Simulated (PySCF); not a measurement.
B(H)(SeH)2 (BH3Se2), SMILES [SeH]B[SeH]. Atoms are numbered in the order given.

```xyz
6

B      0.0000     0.0000    -0.8522
H      0.0000     0.0000    -2.0502
Se     0.0000     1.6718     0.1245
H      0.0000     2.5249    -1.0785
Se     0.0000    -1.6718     0.1245
H      0.0000    -2.5249    -1.0785
```
Charge 0, spin multiplicity 1.

The structure is a stationary point at B3LYP-D3(BJ)/def2-SVP. The structure was generated by enumeration, and PubChem lists no compound with its InChIKey, so it may never have been made. One conformer was computed; it need not be the lowest.

Calculation: PySCF with PBE/def2-TZVPD.

Mulliken values depend strongly on the basis, most of all with diffuse functions as here. ESP charges are fitted to the potential on shells at 1.4 to 2.0 van der Waals radii. Atomic charges (e):

| atom | meta-Löwdin | Mulliken | IAO | ESP fit |
|---|---|---|---|---|
| B1 | -0.29 | 0.18 | -0.31 | -0.15 |
| H2 | 0.04 | 0.01 | 0.04 | 0.03 |
| Se3 | 0.04 | -0.24 | 0.06 | -0.06 |
| H4 | 0.08 | 0.14 | 0.07 | 0.12 |
| Se5 | 0.04 | -0.24 | 0.06 | -0.06 |
| H6 | 0.08 | 0.14 | 0.07 | 0.12 |
